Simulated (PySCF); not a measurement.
Question: Write Cartesian coordinates for `N#C[SiH2][SiH2]C#N` as optimised with PBE0-D3(BJ)/def2-SVP.

Answer: 
```
atom  x, y, z in Å
N1    -2.2976    2.0212   -0.4869
C2    -1.8445    0.9564   -0.4082
Si3   -1.0662   -0.7183   -0.2374
Si4    0.9337   -0.3816    0.9450
C5     2.0073    0.6587   -0.1517
N6     2.6534    1.3040   -0.8668
H7    -2.0115   -1.5851    0.5198
H8    -0.8091   -1.2593   -1.5996
H9     1.6478   -1.6644    1.1949
H10    0.6985    0.3632    2.2115
```

Any rigid rotation of these coordinates is as good. Atoms count from 1 in this order. Si3 (SiH2 silicon) is distorted tetrahedral (angles from 105.9° to 111.6°).

Bonds between heavy atoms (Å): N1≡C2 1.160, C2–Si3 1.855, Si3–Si4 2.348, Si4–C5 1.854, C5≡N6 1.160.

Method: PySCF, PBE0-D3(BJ)/def2-SVP geometry optimisation, gas phase.

Point group: C2 (every atom within 0.08 Å of its image). PBE0-D3(BJ)/def2-SVP frequencies: not computed here. The numbers are those of one conformer (C2–Si3–Si4–C5 -65°).

Time: 91 s wall; peak memory 0.44 GiB. Hardware: an Arm Neoverse V1 with one thread, shared host with 32 logical CPUs at a one-minute load of 30. These figures are those of the optimisation.
